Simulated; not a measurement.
The numbers below are computed, except where a source is named.
Q: The mean radii <r> (bohr) of the occupied orbitals of an atom or ion are listed with their occupations. Level of theory: scalar-relativistic Kohn-Sham, LDA (Slater exchange, VWN5 correlation), spin-polarised, spherical densities, finite nucleus; Fermi nuclear charge, rms radius of each element as measured or else 0.836 A^(1/3) + 0.57 fm (a radial shooting solver on a logarithmic mesh with Libxc functionals).

orbital  occ.      <r>
1s up       1  0.01389
1s down     1  0.01389
2s up       1  0.05831
2s down     1  0.05830
2p up       3  0.05413
2p down     3  0.05413
3s up       1   0.1504
3s down     1   0.1504
3p up       3   0.1543
3p down     3   0.1543
3d up       5   0.1402
3d down     5   0.1402
4s up       1   0.3259
4s down     1   0.3259
4p up       3   0.3503
4p down     3   0.3503
4d up       5   0.3635
4d down     5   0.3634
4f up       7   0.3602
4f down     7   0.3599
5s up       1   0.6716
5s down     1   0.6710
5p up       3   0.7465
5p down     3   0.7461
5d up       5   0.8466
5d down     3   0.8470

Name the element and its charge. Open shells, if any, are filled with parallel spins first.

A: Z = 91, protactinium, charge +15: Pa15+ in [Xe] 4f14 5d8. The 1s radius gives Z: for a bare nucleus <r> = (2 gamma + 1)/(2Z) with gamma = sqrt(1 - (Z/c)^2), 0.01371 bohr for Z = 91, and screening makes it slightly larger (0.01389 here). The occupations add up to 76, and the charge is Z minus that.

Timing: the calculation behind this took 0.27 s of wall time on one thread (processor not recorded).
